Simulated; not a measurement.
`[CH3][Ge]([CH3])([CH3])[F]`, 14 atoms. Total charge 0; spin multiplicity 1. Correlated methods include outer-core shells of Ge, which these sets cover unevenly. Scalar relativity is left out up to krypton. All runs use 4 threads of an Arm Neoverse V2 on a shared host. Correlated methods freeze the cores.

Question: Give the basis size and wall time and peak host memory of each of these runs. RKS PBE0-D4/def2-QZVPP energy; RKS ωB97M-V/def2-SVP energy; RKS ωB97M-V/def2-TZVPP energy and forces; RKS r2SCAN0-D4/def2-TZVPP energy; RKS ωB97M-V/def2-QZVPP energy; RHF-CCSD(T)/def2-SVP energy; RKS PBE0-D4/def2-SVP energy; RKS PBE0-D4/def2-TZVPP energy; direct RPA on PBE orbitals/def2-TZVPP energy; RKS PBE0-D4/def2-TZVP relaxation (4 steps); RHF-CCSD(T)/def2-TZVPP energy; RHF-MP2/def2-QZVPP energy. (Best estimate.)

Answer: Computed: Other jobs shared the machine, so times are rough.

```json
{"level": "RKS PBE0-D4/def2-SVP", "job": "energy", "functions": "133", "wall time": "1.4 s", "peak host memory (GiB)": "0.61"}
{"level": "RKS PBE0-D4/def2-TZVPP", "job": "energy", "functions": "298", "wall time": "4 s", "peak host memory (GiB)": "0.92"}
{"level": "RKS ωB97M-V/def2-SVP", "job": "energy", "functions": "133", "wall time": "5.5 s", "peak host memory (GiB)": "0.61"}
{"level": "RKS r2SCAN0-D4/def2-TZVPP", "job": "energy", "functions": "298", "wall time": "6.5 s", "peak host memory (GiB)": "0.96"}
{"level": "direct RPA on PBE orbitals/def2-TZVPP", "job": "energy", "functions": "298", "wall time": "7.5 s", "peak host memory (GiB)": "0.84"}
{"level": "RKS PBE0-D4/def2-QZVPP", "job": "energy", "functions": "587", "wall time": "13 s", "peak host memory (GiB)": "2.7"}
{"level": "RKS ωB97M-V/def2-TZVPP", "job": "energy and forces", "functions": "298", "wall time": "16 s", "peak host memory (GiB)": "1.3"}
{"level": "RHF-CCSD(T)/def2-SVP", "job": "energy", "functions": "133", "wall time": "19 s", "peak host memory (GiB)": "0.98"}
{"level": "RKS PBE0-D4/def2-TZVP", "job": "relaxation (4 steps)", "functions": "226", "wall time": "21 s", "peak host memory (GiB)": "0.7"}
{"level": "RKS ωB97M-V/def2-QZVPP", "job": "energy", "functions": "587", "wall time": "29 s", "peak host memory (GiB)": "2.9"}
{"level": "RHF-MP2/def2-QZVPP", "job": "energy", "functions": "587", "wall time": "33 s", "peak host memory (GiB)": "4.9"}
{"level": "RHF-CCSD(T)/def2-TZVPP", "job": "energy", "functions": "298", "wall time": "15 min", "peak host memory (GiB)": "4.7"}
```
